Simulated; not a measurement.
Isolated molecules relaxed with PBE0-D4/def2-TZVP; ΔE leaves out vibrations. CBS: MP2 limit from def2 TZ/QZ plus the TZ coupled-cluster correction, frozen cores. This one scheme is used for every species. DFT in def2-TZVPP. B3LYP here is the variant with VWN-RPA as its local correlation; programs differ in this. HSE06 is defined as in plane-wave codes. Each species was taken in one conformer, which may not be the lowest.

Consider the formal hydrolysis of a B–C bond: `BCB(C)O` + H₂O → `CB(O)O` + `BC`.

Problem. Is it downhill or uphill in electronic energy at CCSD(T)/CBS, and by how much? (Estimate.)

Solution. The program gave: Downhill: ΔE = -101.0 kJ/mol.

Problem. What do these levels give: r2SCAN-D4, B97M-V, r2SCAN0-D4, HSE06-D4, CAM-B3LYP-D4, BLYP, PBE0, B3LYP, r2SCAN0, HF/def2-SVP, HF/def2-TZVPP, CCSD/CBS(def2)? (An estimate is asked.)

Solution. The calculation gave: r2SCAN-D4 -106.3, B97M-V -110.2, r2SCAN0-D4 -107.5, HSE06-D4 -101.5, CAM-B3LYP-D4 -113.3, BLYP -115.8, PBE0 -105.7, B3LYP -116.6, r2SCAN0 -109.2, HF/def2-SVP -139.1, HF/def2-TZVPP -129.4, CCSD/CBS(def2) -104.3 kJ/mol.

Problem. What do rigid-rotor, harmonic-oscillator terms from PBE0-D4/def2-TZVP frequencies (298.15 K, 1 bar) make of the CCSD(T)/CBS value? (An estimate is asked.)

Solution. Computed: ΔZPE = +2.5 kJ/mol, ΔH = -101.2 kJ/mol, ΔS = 11 J/(mol·K), ΔG = -104.5 kJ/mol. Modes under 50 cm⁻¹ make the entropy rough.

Largest T1 diagnostic among the species: 0.012.

The D4 term adds +7.6 kJ/mol with B3LYP and +4.4 kJ/mol with PBE0; it sums over pairs of atoms, weighted by their polarisabilities, and B3LYP, whose exchange is more repulsive, gets the larger term. At CCSD(T), def2-SVP lies −19.3 kJ/mol from the extrapolated value and def2-TZVPP −3.4 kJ/mol.

Wall-clock times of runs on species here (3 to 13 atoms): PBE0-D4/def2-TZVPP single point (4 runs), 0.2 to 3.4 s each; CCSD(T)/def2-SVP single point (4 runs), 0.15 to 6.5 s each; r2SCAN0-D4/def2-TZVPP single point (4 runs), 0.4 to 4.7 s each; B3LYP-D4/def2-TZVPP single point (4 runs), 0.25 to 4.6 s each; B97M-V/def2-TZVPP single point (4 runs), 0.55 to 9 s each; PBE0-D4/def2-TZVP vibrational analysis (4 runs), 0.8 s to 3.3 min each. They ran on 2 to 4 threads of Arm Neoverse V1 (where recorded). Some hosts were shared, and the program was a development build.
